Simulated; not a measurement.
`CB(C)[SiH3]` + CH₃NH₂ → `CNB(C)[SiH3]` + CH₄ at 500 K and 1 bar (ligand exchange at a B–C bond).

Computed with an electronic-structure code on PBE0-D4/def2-TZVP structures; ΔE is electronic, products minus reactants. CCSD(T)/CBS adds triple-zeta CCSD(T) − MP2 to the extrapolated MP2 energy (def2 sets, frozen cores). This one scheme is used for every species. One conformer a species, not always the lowest.

```tsv
species	CCSD(T)/CBS energy (Eh)	H − E (kJ/mol)	S (J/(mol·K))
`CB(C)[SiH3]`	-395.38582	315.6	429.1
CH₃NH₂	-95.75281	191.8	270.3
`CNB(C)[SiH3]`	-450.73419	374.9	455.8
CH₄	-40.46206	135.6	206.8
```

H − E and S are ideal-gas, rigid-rotor, harmonic terms from PBE0-D4/def2-TZVP, for one conformer and one mirror image of each species. 1 Eh = 2625.50 kJ/mol, R = 8.31446 J/(mol·K).

Task: By hand: ΔE, ΔH, ΔS and ΔG.

Result: ΔE = (-450.73419) + (-40.46206) − (-395.38582) − (-95.75281) = -0.05762 Eh = -151.3 kJ/mol. Δ(H − E) = 374.9 + 135.6 − 315.6 − 191.8 = 3.1, so ΔH = -148.2 kJ/mol. ΔS = 455.8 + 206.8 − 429.1 − 270.3 = -36.8 J/(mol·K). ΔG = -148.2 − 500 × (-36.8)/1000 = -129.8 kJ/mol.

Task: By hand: the equilibrium constant, and the temperature at which ΔG would vanish if ΔH and ΔS stayed fixed.

Result: log₁₀ K = −ΔG/(RT ln 10) = 13.6. ΔG = 0 at ΔH/ΔS = 4027 K, far beyond where these terms or the molecules hold.

ΔH outweighs TΔS. A doubt of 5 kJ/mol in ΔE shifts log₁₀ K by 0.5 here. Other conformers and mirror images would add mixing entropy, several J/(mol·K) or more a flexible species. Modes under 60 cm⁻¹, often nearly free rotors, make the harmonic entropy too high. These are equilibria of isolated gas molecules and say nothing of rates. Largest T1 diagnostic: 0.013 (customary marks: 0.02 for closed shells, 0.045 for open ones).

Wall times of runs on species here (5 to 15 atoms): PBE0-D4/def2-TZVP relaxation (4 runs), 0.85 to 44 s each; PBE0-D4/def2-TZVP vibrational analysis (4 runs), 1.7 s to 4.3 min each. They ran on 2 to 4 threads of Arm Neoverse V2 (where recorded). Some hosts were shared, and the program was a development build.
